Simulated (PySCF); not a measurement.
## Relative stability

The two ends of one reaction step of C$_{2}$H$_{9}$NSi, singlet (PBE0-D4/def2-TZVP).

A:

```tsv
atom	x (Å)	y (Å)	z (Å)
Si1	-0.0149	-1.0035	-0.4720
N2	1.6281	0.1285	-0.0833
H3	2.1328	0.3101	-0.9446
C4	-0.6740	-0.7353	1.3143
C5	-0.8883	0.4824	-1.3241
H6	1.3897	1.0213	0.3470
H7	2.2516	-0.3736	0.5402
H8	-0.6881	0.3144	1.6393
H9	-1.7093	-1.0924	1.3523
H10	-0.1224	-1.3227	2.0555
H11	-0.8844	1.4096	-0.7339
H12	-0.4744	0.6976	-2.3143
H13	-1.9383	0.2137	-1.4848
```

B:

Si1  (0.417, -0.214, -0.202)
N2  (1.514, 0.960, 0.430)
H3  (1.259, -1.196, -0.945)
C4  (-0.565, -1.160, 1.084)
C5  (-0.762, 0.661, -1.356)
H6  (1.162, 1.804, 0.853)
H7  (2.361, 0.663, 0.885)
H8  (-1.211, -0.490, 1.659)
H9  (-1.200, -1.916, 0.614)
H10  (0.097, -1.671, 1.787)
H11  (-1.346, 1.414, -0.819)
H12  (-0.221, 1.164, -2.161)
H13  (-1.467, -0.044, -1.804)
(Å)

Computed with PySCF 2.14 with density fitting (its default auxiliary sets; JK sets also for MP2 and CCSD(T)) (basis: def2-TZVPP); correlated methods freeze the cores. B3LYP uses VWN-RPA correlation.

Question: Which structure is lower at CCSD(T), and by how much? (Judge from chemistry; the value comes from the calculation.)

Answer: Computed: B, by 43.69 kcal/mol (electronic energy, against the other). By their contacts, A is C₂H₉NSi ([CH3][Si]([CH3])[NH3]) and B is C₂H₉NSi (C[SiH](C)N).

All methods give the same order:

```json
{"method": "SPW92", "E(B) − E(A) (kcal/mol)": "-40.19"}
{"method": "PBE-D4", "E(B) − E(A) (kcal/mol)": "-40.03"}
{"method": "r2SCAN-D4", "E(B) − E(A) (kcal/mol)": "-45.49"}
{"method": "PBE0-D4", "E(B) − E(A) (kcal/mol)": "-43.13"}
{"method": "B3LYP-D4", "E(B) − E(A) (kcal/mol)": "-43.67"}
{"method": "BHLYP-D4", "E(B) − E(A) (kcal/mol)": "-46.99"}
{"method": "wB97M-V", "E(B) − E(A) (kcal/mol)": "-43.41"}
{"method": "HF", "E(B) − E(A) (kcal/mol)": "-50.79"}
{"method": "MP2", "E(B) − E(A) (kcal/mol)": "-45.95"}
{"method": "CCSD", "E(B) − E(A) (kcal/mol)": "-44.76"}
{"method": "CCSD(T)", "E(B) − E(A) (kcal/mol)": "-43.69"}
```

No T1 diagnostic of these runs exceeds 0.011.

Labels in which every atom is bracketed show which atoms are joined, not bond orders.

For scale, one of the runs: CCSD(T)/def2-TZVPP, 261 basis functions, launched by `OMP_NUM_THREADS=4 python run.py`. Time: 21 min of wall clock on 4 CPU threads of an Arm Neoverse V2; the host was shared. Peak host memory: 5.9 GiB.
